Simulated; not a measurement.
# Loss of H2: C3H8Sn → C3H6Sn + H2

Species: C3H8Sn `C=[CH][SnH2][CH3]`, singlet; C3H6Sn `C#[C][SnH2][CH3]`, singlet; H2 (hydrogen), singlet. This is a balance of energies; it says nothing on the path, which may need atoms to shift.

Shapes, held fixed at every level: PBE0-D4/def2-TZVP. Flexible molecules stand in one conformer, not always the lowest. Programs: an electronic-structure code. The zero-point and thermal change to 298 K, harmonic and unscaled (PBE0-D4/def2-TZVP), is -26.5 kJ/mol.

```json
{"level": "PBE-D4/def2-TZVPP", "kind": "GGA", "ΔH(298 K) (kJ/mol)": "+159.0", "less CCSD(T)/def2-TZVPP": "+19.7"}
{"level": "BHLYP-D4/def2-TZVPP", "kind": "global hybrid", "ΔH(298 K) (kJ/mol)": "+158.0", "less CCSD(T)/def2-TZVPP": "+18.7"}
{"level": "r2SCAN0-D4/def2-TZVPP", "kind": "global hybrid", "ΔH(298 K) (kJ/mol)": "+164.3", "less CCSD(T)/def2-TZVPP": "+25.0"}
{"level": "B2PLYP/def2-TZVPP", "kind": "double hybrid", "ΔH(298 K) (kJ/mol)": "+136.4", "less CCSD(T)/def2-TZVPP": "-2.9"}
{"level": "MP2/def2-SVP", "kind": "perturbation theory", "ΔH(298 K) (kJ/mol)": "+140.5", "less CCSD(T)/def2-TZVPP": "+1.2"}
{"level": "MP2/def2-TZVPP", "kind": "perturbation theory", "ΔH(298 K) (kJ/mol)": "+131.5", "less CCSD(T)/def2-TZVPP": "-7.8"}
{"level": "CCSD/def2-TZVPP", "kind": "coupled cluster or CI", "ΔH(298 K) (kJ/mol)": "+141.9", "less CCSD(T)/def2-TZVPP": "+2.6"}
{"level": "CCSD(T)/def2-TZVPP", "kind": "coupled cluster or CI", "ΔH(298 K) (kJ/mol)": "+139.3", "less CCSD(T)/def2-TZVPP": "0.0"}
```

The highest level, CCSD(T)/def2-TZVPP, gives ΔH(298 K) = +139.3 kJ/mol; the levels span +131.5 to +164.3. The column of differences is taken from that level and isn't an error. No measured value is set beside it here. For atoms past krypton def2 sets carry core potentials with scalar relativity. Outer-core shells of Sn are correlated, in sets that cover them unevenly.

Time and hardware: 21 timed runs behind this (inputs of 2 to 12 atoms) took 0.1 s to 1.9 min of wall time each (median 1.6 s), on 2 to 4 threads of AMD EPYC 9R45 or Intel Xeon Platinum 8581C (where recorded). Of these: PBE-D4/def2-TZVPP single point (3 runs), 0.1 to 1.8 s each; r2SCAN0-D4/def2-TZVPP single point (3 runs), 0.15 to 3 s each; CCSD(T)/def2-SVP single point (3 runs), 0.1 to 4.2 s each; PBE0-D4/def2-TZVP vibrational analysis (3 runs), 0.15 s to 1.9 min each. This isn't a like-for-like benchmark. Some hosts were shared with other jobs. The program was a development build.
